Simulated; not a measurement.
# Two structures, one formula

The two ends of one reaction step of CH$_{9}$AsOSi, singlet (PBE0-D4/def2-TZVP).

A:

```json
{"atom": "Si1", "x (Å)": "-0.5481", "y (Å)": "-0.4907", "z (Å)": "1.2981"}
{"atom": "O2", "x (Å)": "1.0673", "y (Å)": "-0.4455", "z (Å)": "0.9376"}
{"atom": "H3", "x (Å)": "-1.0795", "y (Å)": "-1.6322", "z (Å)": "0.5143"}
{"atom": "H4", "x (Å)": "-0.7359", "y (Å)": "-0.7623", "z (Å)": "2.7532"}
{"atom": "C5", "x (Å)": "-1.4253", "y (Å)": "1.0882", "z (Å)": "0.8493"}
{"atom": "H6", "x (Å)": "1.4255", "y (Å)": "-1.6831", "z (Å)": "-1.9455"}
{"atom": "As7", "x (Å)": "0.9277", "y (Å)": "-0.3045", "z (Å)": "-2.3406"}
{"atom": "H8", "x (Å)": "1.6207", "y (Å)": "0.1391", "z (Å)": "1.4560"}
{"atom": "H9", "x (Å)": "-1.3120", "y (Å)": "1.2999", "z (Å)": "-0.2164"}
{"atom": "H10", "x (Å)": "-2.4930", "y (Å)": "1.0034", "z (Å)": "1.0716"}
{"atom": "H11", "x (Å)": "-1.0344", "y (Å)": "1.9385", "z (Å)": "1.4144"}
{"atom": "H12", "x (Å)": "1.3317", "y (Å)": "-0.5000", "z (Å)": "-3.7976"}
{"atom": "H13", "x (Å)": "2.2552", "y (Å)": "0.3491", "z (Å)": "-1.9944"}
```

B:

Si1  (-0.994, -0.568, -0.140)
O2  (2.125, 0.385, 1.198)
H3  (-2.307, -1.240, -0.346)
H4  (-0.206, -1.438, 0.785)
C5  (-1.207, 1.134, 0.594)
H6  (2.925, 0.236, 0.689)
As7  (0.031, -0.416, -2.269)
H8  (1.697, -0.475, 1.247)
H9  (-1.775, 1.779, -0.081)
H10  (-1.742, 1.080, 1.545)
H11  (-0.228, 1.583, 0.773)
H12  (0.282, -1.916, -2.333)
H13  (1.399, -0.144, -1.661)
(Å)

Program: an electronic-structure code. Basis: def2-TZVPP. Cores are frozen in the correlated methods. Filled d shells of the heavier atoms are correlated. The def2 sets are not built for correlating such inner shells, so the correlated values are less sure here. B3LYP uses VWN-RPA correlation.

Q: Which structure is lower at CCSD(T), and by how much? (Judge from chemistry; the value comes from the calculation.)

A: Computed: A, by 59.6 kJ/mol (electronic energy, against the other). By their contacts, A is a complex of CH₆OSi ([CH3][SiH2][OH]) + AsH₃ and B is a complex of CH₇AsSi ([CH3][SiH2][AsH2]) + H₂O.

All methods give the same order:

| method | E(B) − E(A) (kJ/mol) |
| --- | --- |
| SPW92 | 46.6 |
| PBE-D4 | 42.9 |
| BLYP-D4 | 59.1 |
| r2SCAN-D4 | 56.4 |
| B97M-V | 64.5 |
| PBE0-D4 | 47.2 |
| B3LYP-D4 | 61.7 |
| r2SCAN0-D4 | 56.9 |
| BHLYP-D4 | 67.9 |
| CAM-B3LYP-D4 | 68.6 |
| wB97X-V | 61.1 |
| wB97M-V | 61.1 |
| B2PLYP | 63.5 |
| PBE-QIDH | 54.3 |
| RPA on PBE | 63.1 |
| HF | 82.0 |
| MP2 | 58.4 |
| CCSD | 63.0 |
| CCSD(T) | 59.6 |

The T1 diagnostic stays at or below 0.011.

Labels in which every atom is bracketed show which atoms are joined, not bond orders.

For scale, one of the runs: CCSD(T)/def2-TZVPP, 278 basis functions, launched by `dft run in.yaml --threads 8 --pin off --events-out ev --progress --plain --max-ram 19148MiB`. Hardware: 8 CPU threads of an Arm Neoverse V2, shared host. Wall time 3 min; peak host memory 7.8 GiB.
